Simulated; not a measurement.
`FC(F)(Br)C(F)(Cl)Br` + H–F → `FC(F)(F)Br` + `FC(Cl)Br` at 600 K and 1 bar (substitution at a C–C bond).

Gas-phase electronic energies from the program, PBE0-D4/def2-TZVP geometries. CCSD(T)/CBS is the MP2 limit (def2-TZVPP, def2-QZVPP) plus CCSD(T) − MP2 in def2-TZVPP, frozen cores. This one scheme is used for every species. For Br outer-core shells are correlated without core-valence functions, which leaves a few kJ/mol of doubt a bond. Scalar relativity is left out up to krypton. One conformer a species, not always the lowest.

```json
{"species": "`FC(F)(Br)C(F)(Cl)Br`", "CCSD(T)/CBS energy (Eh)": "-5981.86283", "H − E (kJ/mol)": "127.5", "S (J/(mol·K))": "498.4"}
{"species": "H–F", "CCSD(T)/CBS energy (Eh)": "-100.39570", "H − E (kJ/mol)": "42.3", "S (J/(mol·K))": "194.0"}
{"species": "`FC(F)(F)Br`", "CCSD(T)/CBS energy (Eh)": "-2910.73494", "H − E (kJ/mol)": "77.4", "S (J/(mol·K))": "353.6"}
{"species": "`FC(Cl)Br`", "CCSD(T)/CBS energy (Eh)": "-3171.52249", "H − E (kJ/mol)": "91.5", "S (J/(mol·K))": "355.7"}
```

H − E and S are ideal-gas, rigid-rotor, harmonic terms from PBE0-D4/def2-TZVP, for one conformer and one mirror image of each species. 1 Eh = 2625.50 kJ/mol, R = 8.31446 J/(mol·K).

Task: By hand: ΔE, ΔH, ΔS and ΔG.

Result: ΔE = (-2910.73494) + (-3171.52249) − (-5981.86283) − (-100.39570) = 0.00110 Eh = 2.9 kJ/mol. Δ(H − E) = 77.4 + 91.5 − 127.5 − 42.3 = -0.9, so ΔH = 2.0 kJ/mol. ΔS = 353.6 + 355.7 − 498.4 − 194.0 = 16.9 J/(mol·K). ΔG = 2.0 − 600 × (16.9)/1000 = -8.1 kJ/mol.

Task: By hand: the equilibrium constant, and the temperature at which ΔG would vanish if ΔH and ΔS stayed fixed.

Result: log₁₀ K = −ΔG/(RT ln 10) = 0.7. ΔG = 0 at ΔH/ΔS = 118 K, though so small a ΔH makes that figure unsure.

TΔS isn't small against ΔH here. A doubt of 5 kJ/mol in ΔE shifts log₁₀ K by 0.4 here. Other conformers and mirror images would add mixing entropy, several J/(mol·K) or more a flexible species. These are equilibria of isolated gas molecules and say nothing of rates. Largest T1 diagnostic: 0.010 (customary marks: 0.02 for closed shells, 0.045 for open ones).

Wall-clock times of runs on species here (2 to 8 atoms): PBE0-D4/def2-TZVPP single point (4 runs), 0.15 to 2.6 s each on 2 to 4 threads, plus one NVIDIA H100 GPU for one of the runs; MP2/def2-QZVPP single point (2 runs), 4.4 to 14 s each on 2 threads, plus one NVIDIA H100 GPU for one of the runs; PBE0-D4/def2-TZVP relaxation (4 runs), 0.76 to 21 s each on 2 to 4 threads, plus one NVIDIA H100 GPU for one of the runs; PBE0-D4/def2-TZVP vibrational analysis (4 runs), 1.2 to 67 s each on 2 to 4 threads, plus one NVIDIA H100 GPU for one of the runs. They ran on AMD EPYC 7R13 or Arm Neoverse V2 (where recorded). Some hosts and some GPUs were shared, and the program was a development build.
